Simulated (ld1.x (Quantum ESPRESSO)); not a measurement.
# Transferability test, TM semilocal potential for U (Z = 92)

```
Element                 : uranium (U)
Generator               : ld1.x (Quantum ESPRESSO) 7.5
Type                    : norm-conserving Troullier–Martins (semilocal form)
Functional              : PBE
Relativity              : scalar-relativistic
Frozen core             : [Xe] 4f14 5d10 6s2
Valence charge          : 12
Reference configuration : 5f3 6p6 6d1 7s2 7p0
Partial waves           : 6p (bound): rc 2.65 bohr; 6d (bound): rc 4.20 bohr; 5f (bound): rc 1.40 bohr; 7s (bound): rc 2.85 bohr
Local potential         : the s channel
Core correction         : Bessel-smoothed model core inside 0.75 bohr
```

Energies are relative to the spin-unpolarised reference configuration 5f3 6p6 6d1 7s2 7p0; without spin polarisation the order of configurations can differ from experiment. Not all tests gave a result: 2 of 7 tests not solved or not reliable. Left out of the table: 5f3 6p6 6d1 7s0 7p1 (solver errors, printed error -2.0 eV); 5f3 6p6 6d0 7s2 7p1 (pseudo-atom not self-consistent, printed error -56.9 eV).

```json
{"valence configuration": "5f3 6p6 6d1 7s0 7p0", "charge": "+2", "ΔE all-electron (eV)": "18.754", "error AE − PS (meV)": "-30"}
{"valence configuration": "5f2 6p6 6d2 7s1 7p0", "charge": "+1", "ΔE all-electron (eV)": "9.315", "error AE − PS (meV)": "+14"}
{"valence configuration": "5f3 6p5 6d1 7s2 7p0", "charge": "+1", "ΔE all-electron (eV)": "27.588", "error AE − PS (meV)": "-26"}
```

Problem. What are ΔE and the potential's error for 5f3 6p6 6d1 7s1 7p0?

Solution. ΔE = 6.706 eV all-electron; the error (AE − PS) is -5.1 meV.

Problem. What are ΔE and the potential's error for 5f3 6p6 6d0 7s0 7p0?

Solution. ΔE = 36.900 eV all-electron; the error (AE − PS) is -24 meV.

Timing: the calculation behind this took 2.8 s of wall time on one thread (processor not recorded).
